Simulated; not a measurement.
Program: an electronic-structure code. Geometries: PBE0-D4/def2-TZVP. ΔE: electronic, gas phase. CBS: MP2 limit from def2 TZ/QZ plus the TZ coupled-cluster correction, frozen cores. This one scheme is used for every species. Functionals use def2-TZVPP. B3LYP here is the variant with VWN-RPA as its local correlation; programs differ in this. Each species was taken in one conformer, which may not be the lowest.

Consider the formal exchange of groups at the Al–F bond: `[CH3][Al]([F])[N]=C=O` + CH₄ → `[CH3][Al]([CH3])[N]=C=O` + H–F.

| level | ΔE (kJ/mol) | difference from CCSD(T)/CBS |
| --- | --- | --- |
| PBE-D4 | 183.6 | -7.1 |
| B97M-V | 200.7 | 10.0 |
| B3LYP-D4 | 197.3 | 6.6 |
| BHLYP-D4 | 201.4 | 10.7 |
| ωB97X-V | 194.2 | 3.5 |
| r2SCAN | 197.8 | 7.1 |
| PBE0 | 187.3 | -3.4 |
| B3LYP | 202.0 | 11.3 |
| r2SCANh | 196.9 | 6.2 |
| BHLYP | 205.6 | 14.9 |
| LC-ωPBE | 192.9 | 2.2 |
| MP2/def2-TZVPP | 192.9 | 2.2 |
| CCSD/def2-TZVPP | 194.8 | 4.1 |
| CCSD(T)/def2-TZVPP | 192.1 | 1.4 |
| MP2/CBS(def2) | 191.5 | 0.8 |
| CCSD/CBS(def2) | 193.4 | 2.7 |
| CCSD(T)/CBS | 190.7 | 0 |

Largest T1 diagnostic among the species: 0.015.

From BLYP to BHLYP (50 % exact exchange), in def2-TZVPP and without D4, ΔE moves by +3.0 kJ/mol. Leaving LDA and LC-ωPBE aside and taking each functional with its dispersion term where it has one, the values, not all of them listed here, spread over 18.8 kJ/mol, from revPBE-D4 to BHLYP-D4. LDA lies −5.8 kJ/mol from PBE without D4. In def2-TZVPP, CCSD(T) changes the Hartree–Fock value by −19.5 kJ/mol (the triples alone add −2.7 kJ/mol) and MP2 changes it by −18.7 kJ/mol.

CCSD(T)/CBS has its own doubt, a few kJ/mol and more with outer-core shells, so smaller differences from it don't rank the levels.

Wall times of runs on species here (2 to 12 atoms): revPBE-D4/def2-TZVPP single point (4 runs), 0.15 to 2 s each; BHLYP-D4/def2-TZVPP single point (4 runs), 0.2 to 2.9 s each; B3LYP-D4/def2-TZVPP single point (4 runs), 0.25 to 4.2 s each; B97M-V/def2-TZVPP single point (4 runs), 0.45 to 7 s each; PBE0-D4/def2-TZVP relaxation (4 runs), 0.76 to 18 s each; PBE0-D4/def2-TZVP vibrational analysis (4 runs), 1.2 s to 2.7 min each. They ran on 2 to 4 threads of Intel Xeon Platinum 8581C (where recorded). Some hosts were shared with other jobs. The program was a development build.
